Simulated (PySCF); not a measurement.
One of the candidates below gave these computed data.

All candidates are C5H7F2NOSi.

- NMR, other nuclei: isotropic shieldings of nuclei other than C and H, by class: -85 (1 N), 230 (1 O), 301 (1 F), 414 (1 F), 417 (1 Si) ppm [GIAO KT2/pcSseg-1]
- Polarisability: 90.2 au [B3LYP/def2-SVPD]
- Triplet: lowest triplet excitation (Tamm–Dancoff): 5.66 eV [TDA B3LYP/def2-SVPD]
- Rotational structure: rotational constants A, B, C: 1.630, 0.883, 0.657 GHz [PBE0-D3(BJ)/def2-SVP]
- 13C NMR: chemical shifts (computed TMS as zero) by class: 110.2 (1 C), 108.4 (1 C), 81.3 (1 C), 61.9 (1 C), 20.7 (1 C) ppm [GIAO KT2/pcSseg-1]
- Valence photoelectron: vertical ionisation energy: 10.42 eV [ΔSCF B3LYP/def2-SVPD]

The electronic properties come from PySCF, for the isolated species, density fitting. Levels stand in brackets. Isolated species at its PBE0-D3(BJ)/def2-SVP geometry (one conformer only). NMR classes are plain means over equivalent atoms (diastereotopic ones count apart unless rotation or inversion swaps them), as if these changed places fast.

Question: Which candidate is it?
A. `N#CC(F)(F)O[C@H]1CC[SiH2]1`
B. `N#C[Si@@H]1C[C@@H](F)OC[C@H]1F`
C. `N#C[C@]1(C(F)F)CO[SiH2]C1`

Answer: B. It is `N#C[Si@@H]1C[C@@H](F)OC[C@H]1F`. Numbering: `[N:1]#[C:2][Si@@H:3]1[CH2:4][C@@H:5]([F:6])[O:7][CH2:8][C@H:9]1[F:10]`. Its formula, C5H7F2NOSi, gives 3 degrees of unsaturation: 1 ring and 2 π bonds in the structure found. 5 carbons fall into 5 classes; from least to most shielded: cyano carbon [C2] (110.2 ppm), sp3 C–F carbon [C5] (108.4 ppm), sp3 C–F carbon [C9] (81.3 ppm), ring sp3 carbon bound to oxygen [C8] (61.9 ppm), ring sp3 carbon bound to silicon [C4] (20.7 ppm). The other shieldings belong to: -85 ppm, cyano nitrogen [N1]; 230 ppm, cyclic ether oxygen [O7]; 301 ppm, alkyl fluorine [F6]; 414 ppm, alkyl fluorine [F10]; 417 ppm, SiH silicon [Si3]. The first electron is taken from the HOMO, whose largest Löwdin shares are 0.32 on the cyclic ether oxygen, 0.16 on an sp3 C–F carbon, 0.11 on an alkyl fluorine and 0.10 on the sp3 carbon bound to oxygen. The optimised geometry has point group C1 and is an asymmetric top.

The others, at the same levels:
- `N#CC(F)(F)O[C@H]1CC[SiH2]1` fails: its computed 13C shifts are 112.7 (1 C), 103.5 (1 C), 64.6 (1 C), 34.4 (1 C), 5.0 (1 C) ppm, vertical ionisation energy is 10.20 eV (against 10.42 eV) and lowest triplet excitation (Tamm–Dancoff) is 6.11 eV (against 5.66 eV).
- `N#C[C@]1(C(F)F)CO[SiH2]C1` fails: its computed 13C shifts are 119.2 (1 C), 113.9 (1 C), 73.3 (1 C), 49.7 (1 C), 19.0 (1 C) ppm, lowest triplet excitation (Tamm–Dancoff) is 6.22 eV (against 5.66 eV) and static isotropic polarisability is 88.5 au (against 90.2 au).

Each candidate is one conformer, not necessarily the lowest. Dipoles, sizes and rotational constants follow the conformer. The torsions of the flexible species, by atom-mapped SMILES:
- `[N:1]#[C:2][C:3]([F:4])([F:5])[O:6][C@H:7]1[CH2:8][CH2:9][SiH2:10]1`: C2–C3–O6–C7 179°, C3–O6–C7–C8 -172°

The conformers of `N#C[Si@@H]1C[C@@H](F)OC[C@H]1F` and `N#C[C@]1(C(F)F)CO[SiH2]C1` aren't listed.

Wall time of the runs with 17 atoms in the input: KT2/pcSseg-1 NMR shielding (3 runs), 36 to 61 s each; PBE0-D3(BJ)/def2-SVP geometry optimisation, 2.2 min; TDDFT B3LYP/def2-SVPD (3 runs), 4.5 to 10 min each. They ran on one thread of Arm Neoverse V1 or Intel Xeon 6975P-C. Each time covers all that its run computed. The hosts were shared with other jobs.
